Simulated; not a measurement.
Reactions of `C=N[SiH2]C`.

Gas-phase electronic energies from the program, PBE0-D4/def2-TZVP geometries. CCSD(T)/CBS adds triple-zeta CCSD(T) − MP2 to the extrapolated MP2 energy (def2 sets, frozen cores). This one scheme is used for every species. Functionals use def2-TZVPP. For Se outer-core shells are correlated without core-valence functions, which leaves a few kJ/mol of doubt a bond. Scalar relativity is left out up to krypton. Each species was taken in one conformer, which may not be the lowest.

```csv
reaction,MP2/CBS(def2) (kJ/mol),ωB97X-V (kJ/mol),CCSD(T)/CBS(def2) (kJ/mol)
`C=N[SiH2]C` + `BN[SiH3]` → `BN([SiH3])[SiH2]C` + `C=N`,-9,-6,-10
`C=N[SiH2]C` + `OCO` → `C[SiH2]OCO` + `C=N`,-49,-51,-51
`C=N[SiH2]C` + `O[SiH3]` → `C[SiH2]O[SiH3]` + `C=N`,-71,-73,-74
`C=N[SiH2]C` + `CC[SeH]` → `CC[Se][SiH2]C` + `C=N`,-28,-22,-27
`C=N[SiH2]C` + `CNC` → `C[SiH2]N(C)C` + `C=N`,-9,-8,-9
`C=N[SiH2]C` + `S[SiH2]Cl` → `C[SiH2]S[SiH2]Cl` + `C=N`,-30,-25,-28
```

Largest T1 diagnostic: 0.012, for `BN[SiH3]`.

Wall times of runs on species here: PBE0-D4/def2-TZVP vibrational analysis (10 runs), 11 s to 6.1 min each. They ran on 2 to 4 threads of AMD EPYC 7R13 or Arm Neoverse V2 (where recorded), plus one NVIDIA H100 GPU for 2 of the runs. Some shared hosts and GPUs; development build.
